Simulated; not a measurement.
CH3NOSi, SMILES `N[Si]C=O` (charge 0, multiplicity 1).

Z-matrix (Å, degrees):
```
N
H 1 1.0082
H 1 1.0128 2 111.80
Si 1 1.7039 2 123.07 3 -179.90
C 4 1.9765 1 91.81 2 -179.98
O 5 1.2032 4 123.65 1 179.52
H 5 1.1315 6 118.54 4 -179.93
```
Charge 0, multiplicity 1.

**Question.** Give the natural occupations of the active orbitals, the CASSCF energy and the corrected energy for frozen-core fic-MRCISD+Q@CASSCF(2e,2o)/cc-pVTZ // PBE0-D3(BJ)/def2-TZVP run with an electronic-structure code.

**Answer.** 
```yaml
natural_occupations: 1.92, 0.08
CASSCF energy: -457.9383 Ha
corrected_energy: -458.6253 Ha
weight_of_the_reference: 0.864
```
